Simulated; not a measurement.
Consider the redistribution: `B[O][AlH][OH]` + `SC[SiH]1CN1` → `B[O][AlH][CH2]S` + `O[SiH]1CN1`.

Isolated molecules relaxed with PBE0-D4/def2-TZVP; ΔE leaves out vibrations. CCSD(T)/CBS is the MP2 limit (def2-TZVPP, def2-QZVPP) plus CCSD(T) − MP2 in def2-TZVPP, frozen cores. Each species was taken in one conformer, which may not be the lowest.

`B[O][AlH][OH]`:

Cartesian coordinates in Å:
```
B -1.637 0.658 0.429
O -0.510 -0.008 0.179
Al 0.901 -0.876 -0.124
O 2.256 -0.106 -0.765
H -1.801 1.168 1.508
H -2.478 0.747 -0.429
H 0.960 -2.406 0.189
H 2.311 0.822 -0.986
```

`SC[SiH]1CN1`:

Cartesian coordinates in Å:
```
S -1.917 -0.496 -1.801
C -1.646 -0.034 -0.064
Si 0.075 0.665 0.063
C 1.394 0.031 1.161
N 1.326 -0.469 -0.254
H -0.807 -1.246 -1.923
H -2.392 0.730 0.164
H -1.813 -0.884 0.598
H 0.169 2.053 -0.443
H 2.222 0.696 1.407
H 1.243 -0.743 1.910
H 2.145 -0.302 -0.819
```

`B[O][AlH][CH2]S`:

```xyz
11

B    -0.910   -2.376   -0.420
O    -1.044   -1.076   -0.149
Al   -1.048    0.571    0.186
C     0.663    1.515    0.262
S     2.043    0.402   -0.054
H    -0.923   -2.746   -1.566
H    -0.788   -3.161    0.484
H    -2.435    1.281    0.422
H     0.637    2.326   -0.474
H     0.752    1.979    1.250
H     3.052    1.285    0.057
```

`O[SiH]1CN1`:

Cartesian coordinates in Å:
```
O -1.688 1.169 0.476
Si -0.268 0.719 -0.189
C 0.917 -0.517 0.436
N -0.041 -0.887 -0.672
H -2.180 0.489 0.940
H 0.188 1.870 -0.988
H 0.789 -1.102 1.345
H 1.967 -0.414 0.157
H 0.317 -1.327 -1.504
```

```json
{"species": "`B[O][AlH][OH]`", "CCSD(T)/CBS(def2) energy (Eh)": "-419.70702"}
{"species": "`SC[SiH]1CN1`", "CCSD(T)/CBS(def2) energy (Eh)": "-821.84453"}
{"species": "`B[O][AlH][CH2]S`", "CCSD(T)/CBS(def2) energy (Eh)": "-781.50292"}
{"species": "`O[SiH]1CN1`", "CCSD(T)/CBS(def2) energy (Eh)": "-460.03264"}
```

**Question.** Work out ΔE.

**Answer.** ΔE = (-781.50292) + (-460.03264) − (-419.70702) − (-821.84453) = 0.01599 Eh = +0.44 eV.

Largest T1 diagnostic among the species: 0.014.

In def2-TZVPP, CCSD(T) changes the Hartree–Fock value by +0.14 eV (the triples alone add +0.02 eV) and MP2 changes it by +0.17 eV.

Wall times of runs on species here (8 to 12 atoms): PBE0-D4/def2-TZVPP single point (4 runs), 2.4 to 3.6 s each on 2 to 4 threads; MP2/def2-QZVPP single point (4 runs), 15 to 28 s each on 2 to 4 threads; PBE0-D4/def2-TZVP relaxation (4 runs), 24 to 44 s each on 2 to 4 threads; CCSD(T)/def2-TZVPP single point (4 runs), 45 s to 3.4 min each on 2 to 4 threads; PBE0-D4/def2-TZVP vibrational analysis (2 runs), 97 s to 2.4 min each on 2 threads. They ran on Arm Neoverse V2 or Intel Xeon Platinum 8259CL. The hosts were shared, and the program was a development build.
